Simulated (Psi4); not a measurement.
The Psi4 input:
```
memory 2 GB

molecule {
0 2
C    -1.19313295    0.22923342   -0.14377722
C     0.17798836   -0.43028425   -0.21453957
N     1.14617846    0.31410065    0.45646090
H    -1.93180819   -0.36761044   -0.67294346
H    -1.14924284    1.21969932   -0.58787706
H    -1.49733299    0.33708216    0.89352925
H     0.12084398   -1.46133405    0.19198873
H     0.46550918   -0.58740119   -1.27484163
H     2.05964920   -0.13283533    0.40481861
}

set {
  basis 6-31g**
  reference uks
}

energy('blyp')
print_variables()
```

What does this run give for the number of basis functions, nuclear repulsion energy, <S^2>, total energy, dipole moment?


The number of basis functions comes out as 75. The nuclear repulsion energy comes out as 76.3918 Eh and the <S^2> comes out as 0.752. The total energy is -134.4378 Eh. The dipole moment is 1.73 D.

These values belong to the state on which the SCF converged, which isn't shown to be the lowest.

Roughly what does it cost on one core?

very roughly 15 core-seconds.
